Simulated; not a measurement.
The gradient vanishes at this geometry of LiO3 (point group C2v).

```xyz
4

Li     0.2062     0.0000     0.0000
O      2.2600     0.0000     0.0000
O     -1.2330     1.1234     0.0000
O     -1.2330    -1.1234     0.0000
```
Charge 0, spin multiplicity 2.

Task: Is this stationary point a minimum or a saddle point for B3LYP (VWN5)-D3(BJ)/def2-TZVP, unrestricted? Give the evidence from the Hessian.

Result: First-order saddle, 57i cm⁻¹. Vibrational wavenumbers (cm⁻¹): 57i, 11, 188, 232, 514, 655. The lowest imaginary mode moves mainly Li1, O3, O4, O2. Stepping along it and relaxing lowers the energy by 87.5 kcal/mol: the atoms rearrange to a network that is nearly planar, 4 bonds (1 Li with 3 neighbours, 1 O with 1 neighbour, 2 O with 2 neighbours), and the point group is then C1 (minimum). The finite-difference Hessian keeps the D3 coordination weights fixed. Another start of this set ends 28.3 kcal/mol lower than the final point (planar, 5 bonds (1 Li with 3 neighbours, 2 O with 2 neighbours, 1 O with 3 neighbours); C2v). The multiplicity was held at 2; other spin states were not compared, and one may lie lower. At the first point: <S²> is 2.75 against 0.75 for a pure state, so the energy is that of a mixture of spin states. At the end point: <S²> is 1.76 against 0.75 for a pure state, so the energy is that of a mixture of spin states.
